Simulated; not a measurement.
input.yaml

```yaml
crystal:
  periodic: [false, false, false]
  atoms:
    - { symbol: "N", position_ang: [0.1318, 1.4545, -0.7699] }
    - { symbol: B, position_ang: [0.3237, 0.04, -0.4225] }
    - { symbol: O, position_ang: [1.6488, -0.4993, -0.4734] }
    - { symbol: Sb, position_ang: [-1.31, -1.2582, 0.1666] }
    - { symbol: H, position_ang: [-0.6039, 1.5004, -1.5841] }
    - { symbol: H, position_ang: [-0.3834, 1.9577, 0.04] }
    - { symbol: H, position_ang: [2.0625, -0.3488, 0.457] }
    - { symbol: H, position_ang: [-0.2496, -2.4682, 0.8106] }
    - { symbol: H, position_ang: [-1.5313, -0.4243, 1.7586] }
basis:
  gaussian: { orbitals: def2-SVP }
hamiltonian:
  xc: pbe0
  dispersion: d4
relax:
  f_tol: 0.015
  max_steps: 40
output:
  orbitals: {}
```

Run as:

```bash
$ dft run input.yaml --threads 2 --pin off --max-ram 3072MiB --backend cpu --events-out ev --progress --plain --runs-dir out
```

Hardware: 2 threads of Intel(R) Xeon(R) Platinum 8488C (Sapphire Rapids) (shared host).

Problem. Roughly how long does this run take, and how much memory?

Solution. 41 s, with a peak of 0.22 GiB, for 21 ionic steps.
